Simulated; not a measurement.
**Abstraction of Cl: GaHCl2 + CHBrCl → GaHCl + CHBrCl2**

Species: GaHCl2 `[Cl][GaH][Cl]`, singlet; CHBrCl `Cl[CH]Br`, doublet; GaHCl `[Cl][GaH]`, doublet; CHBrCl2 (bromodichloromethane) `ClC(Cl)Br`, singlet. A radical takes Cl: the energy is the difference in strength between the Ga–Cl bond broken and the C–Cl bond made.

Shapes, held fixed at every level: PBE0-D4/def2-TZVP. Programs: an electronic-structure code. The zero-point and thermal change to 298 K, harmonic and unscaled (PBE0-D4/def2-TZVP), is +1.8 kJ/mol.

```json
{"level": "HF/def2-TZVPP", "kind": "Hartree–Fock", "ΔH(298 K) (kJ/mol)": "+162.0", "less CCSD(T)/def2-TZVPP": "+33.2"}
{"level": "SPW92/def2-TZVPP", "kind": "LDA", "ΔH(298 K) (kJ/mol)": "+102.6", "less CCSD(T)/def2-TZVPP": "-26.2"}
{"level": "MP2/def2-SVP", "kind": "perturbation theory", "ΔH(298 K) (kJ/mol)": "+129.6", "less CCSD(T)/def2-TZVPP": "+0.8"}
{"level": "MP2/def2-TZVPP", "kind": "perturbation theory", "ΔH(298 K) (kJ/mol)": "+118.0", "less CCSD(T)/def2-TZVPP": "-10.8"}
{"level": "CCSD/def2-SVP", "kind": "coupled cluster or CI", "ΔH(298 K) (kJ/mol)": "+141.8", "less CCSD(T)/def2-TZVPP": "+13.0"}
{"level": "CCSD/def2-TZVPP", "kind": "coupled cluster or CI", "ΔH(298 K) (kJ/mol)": "+134.7", "less CCSD(T)/def2-TZVPP": "+5.9"}
{"level": "CCSD(T)/def2-TZVPP", "kind": "coupled cluster or CI", "ΔH(298 K) (kJ/mol)": "+128.8", "less CCSD(T)/def2-TZVPP": "0.0"}
```

The highest level, CCSD(T)/def2-TZVPP, gives ΔH(298 K) = +128.8 kJ/mol; the levels span +102.6 to +162.0. The column of differences is taken from that level and isn't an error. No measured value is set beside it here. Open shells run unrestricted unless RO is named. Relativity is left out for Br, Ga unless named. Correlated rows may include outer-core shells of Br, Ga, which these sets cover unevenly.

Cost: 16 timed runs behind this (inputs of 3 to 5 atoms) needed 1.2 to 87 s of wall time each (median 8.2 s), on 2 to 4 threads of Arm Neoverse V1 (where recorded). For example: CCSD(T)/def2-SVP single point (4 runs), 1.5 to 5 s each; CCSD(T)/def2-TZVPP single point (4 runs), 12 to 87 s each; PBE0-D4/def2-TZVP vibrational analysis (4 runs), 29 to 70 s each. Each time covers all that its run computed. Some hosts were shared, so the times are rough. The program was a development build.
